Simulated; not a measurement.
C₂H₈BNO₂, SMILES `COB(N)OC`. Total charge 0; spin multiplicity 1. All single points use the PBE0-D4/def2-TZVP geometry. It is one conformer, not always the lowest.

```xyz
14

C    -1.389   -1.130    0.965
O    -0.652   -0.020    0.525
B     0.397   -0.175   -0.348
N     0.806   -1.426   -0.857
O     1.086    0.938   -0.747
C     0.717    2.210   -0.266
H    -2.165   -0.775    1.645
H    -0.758   -1.844    1.507
H    -1.874   -1.650    0.131
H     1.579   -1.498   -1.493
H     0.371   -2.299   -0.629
H    -0.311    2.462   -0.545
H     0.798    2.267    0.823
H     1.394    2.940   -0.711
```

(1) What is the dipole moment at r2SCAN/def2-TZVPP? (Best estimate.)

(2) And with PBE, B3LYP, ωB97M-V? (An estimate is asked.)

(3) Give the Mulliken charges with r2SCAN, ωB97M-V, PBE in def2-TZVPP. (Estimate.)

## Answers

(1) The program gave: 1.63 D, with components (-0.63, -1.48, 0.30) D in this frame, pointing from negative to positive charge.

(2) The calculation gave: PBE 1.61 D, B3LYP 1.66 D, ωB97M-V 1.66 D.

(3) The program gave:
```tsv
atom	r2SCAN	ωB97M-V	PBE
C1	0.00	-0.21	-0.15
O2	-0.34	-0.32	-0.26
B3	0.43	0.40	0.28
N4	-0.40	-0.30	-0.35
O5	-0.36	-0.34	-0.28
C6	0.02	-0.17	-0.13
H7	0.06	0.12	0.11
H8	0.05	0.11	0.09
H9	0.05	0.11	0.09
H10	0.17	0.13	0.17
H11	0.15	0.11	0.15
H12	0.05	0.11	0.09
H13	0.05	0.11	0.09
H14	0.06	0.12	0.11
```

B3LYP here is the variant with VWN-RPA as its local correlation; programs differ in this.

Wall times of runs on this molecule (14 atoms): PBE0-D4/def2-TZVPP single point, 2 s; B97M-V/def2-TZVPP single point, 6.5 s; wB97M-V/def2-TZVPP single point, 8 s; PBE0-D4/def2-TZVP relaxation, 76 s; PBE0-D4/def2-TZVP vibrational analysis, 2.2 min. They ran on 8 threads of Arm Neoverse V1. The hosts were shared, and the program was a development build.
